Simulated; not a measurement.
The bismuth ion Bi4+, 79 electrons, occupied as [Xe] 4f14 5d10 6s1. All-electron calculation, scalar-relativistic Kohn-Sham, exchange-only B88, spin-unpolarised, spherical densities, point nucleus. Program: a radial shooting solver on a logarithmic mesh with Libxc functionals.

Normalised radial functions P(r) = r R(r), r in bohr:

r,4d,6s
0.0006062,0.0000,0.0285
0.0007057,0.0000,0.0318
0.0008281,0.0000,0.0357
0.0009641,0.0000,0.0398
0.001122,0.0000,0.0442
0.001317,0.0001,0.0492
0.001533,0.0001,0.0543
0.001785,0.0002,0.0597
0.002095,0.0002,0.0657
0.002439,0.0004,0.0714
0.002839,0.0005,0.0773
0.003332,0.0008,0.0832
0.003878,0.0012,0.0883
0.004515,0.0019,0.0927
0.005299,0.0029,0.0959
0.006168,0.0043,0.0973
0.007181,0.0064,0.0963
0.008427,0.0097,0.0919
0.00981,0.0144,0.0839
0.01142,0.0212,0.0715
0.0134,0.0318,0.0529
0.0156,0.0463,0.0298
0.01816,0.0669,0.0016
0.02132,0.0974,-0.0325
0.02481,0.1376,-0.0672
0.02889,0.1915,-0.1008
0.0339,0.2663,-0.1302
0.03947,0.3569,-0.1468
0.04594,0.4672,-0.1464
0.05392,0.6015,-0.1224
0.06277,0.7386,-0.0749
0.07307,0.8704,-0.0061
0.08575,0.9788,0.0789
0.09983,1.0225,0.1546
0.1162,0.9749,0.2037
0.1364,0.7946,0.2038
0.1588,0.4848,0.1425
0.1848,0.0522,0.0267
0.2169,-0.4862,-0.1239
0.2525,-0.9983,-0.2468
0.294,-1.4203,-0.2995
0.345,-1.6819,-0.2428
0.4016,-1.7166,-0.0845
0.4675,-1.5573,0.1319
0.5486,-1.2457,0.3432
0.6387,-0.8977,0.4493
0.7435,-0.5752,0.4127
0.8726,-0.3140,0.2156
1.016,-0.1532,-0.0769
1.183,-0.0641,-0.3961
1.388,-0.0212,-0.6758
1.616,-0.0061,-0.8288
1.881,-0.0014,-0.8497
2.207,-0.0002,-0.7457
2.569,0.0000,-0.5725
2.991,0.0000,-0.3820
3.51,0.0000,-0.2118
4.086,0.0000,-0.1016
4.757,0.0000,-0.0403
5.583,0.0000,-0.0120
6.499,0.0000,-0.0029
7.566,0.0000,-0.0005
8.879,0.0000,-0.0001
10.34,0.0000,0.0000

4d: eigenvalue -469.74 eV, 1 radial node at r = 0.188 bohr, <r> = 0.422 bohr, 90 % of the charge inside 0.628 bohr. 6s: eigenvalue -49.988 eV, 5 radial nodes at r = 0.0183, 0.0740, 0.190, 0.427, 0.979 bohr, <r> = 1.96 bohr, 90 % of the charge inside 2.78 bohr.

Cost: the run behind this took 0.26 s (wall time) on one thread (processor not recorded).
